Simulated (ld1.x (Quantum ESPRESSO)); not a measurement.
Pseudopotential generation for polonium (Po): TM semilocal, PBE, scalar-relativistic.

polonium, norm-conserving Troullier–Martins (semilocal form), made with ld1.x (Quantum ESPRESSO) 7.5 (PBE, scalar-relativistic). Core [Xe] 4f14 5d10, reference 6s2 6p3 (charge +1). Waves: 6s (bound): rc 1.65 bohr; 6d channel at 0.2 Ry: rc 1.80 bohr; 6p (bound): rc 2.15 bohr. Local part: the p channel. Core correction: a·sin(br)/r model core inside 1.25 bohr.

Estimate the cutoffs (Ry, on a coarse ladder) from which the occupation-weighted sum of valence levels, in a spherical-Bessel basis at the reference potential, stays within 10 and 1 mRy of its value at 400 Ry.

35 Ry and 70 Ry.

Which valence shell sets the plane-wave cutoff?

6s: its level needs 55 Ry to come within 1 mRy, against 21 Ry for 6p.

Tests: 6s2 6p4; 6s2 6p2; 6s2 6p1; 6s0 6p6; 6s2 6p3.5; 6s1 6p5; 6s2 6p0. Which has the largest error in its energy relative to the reference configuration, and how large is it?

6s2 6p0, with -328 meV (all-electron minus pseudo) on +77.10 eV.

Run time: the calculation behind this needed 1.6 s of wall time on one thread (processor not recorded).
